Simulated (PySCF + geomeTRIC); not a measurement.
Species: CH$_{3}$NO, SMILES `NC=O` (charge 0, multiplicity 1).

**Question.** Give a relaxed geometry from TPSSh-D3(BJ)/def2-TZVP in PySCF + geomeTRIC.

**Answer.** One answer among several that fit: the end point of this relaxation (other conformers can exist; outside a Z-matrix the atoms follow the SMILES, hydrogens last).
Z-matrix (Å, degrees):
```
C
O 1 1.2131
N 1 1.3578 2 124.85
H 3 1.0062 1 121.35 2 -179.99
H 3 1.0085 4 119.11 1 179.99
H 1 1.1058 2 122.90 3 -179.94
```
